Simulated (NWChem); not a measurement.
|  | SMILES | formula | geometry optimised at |
|---|---|---|---|
| A | N[Si][SiH3] | Si2NH5, singlet | PBE-D3(BJ)/def2-SVP |
| B | [Si@H]1([C@@H](F)N=C1)F | C2H3F2NSi | PBE-D3(BJ)/def2-SVP |
| C | CN[Si@H](N)F | CH7FN2Si | B3LYP/6-31G* (spherical d) |
| D | F/C=C(\Cl)Br | C2HBrClF | PBE0/def2-SVP |

Rank by vertical ionisation energy (ΔSCF), lowest first, as NWChem gives it at PBE/6-31G*. Flexible species stand in one conformer each, which need not be the lowest.

A (7.98 eV), C (8.65 eV), D (9.02 eV), B (9.29 eV)
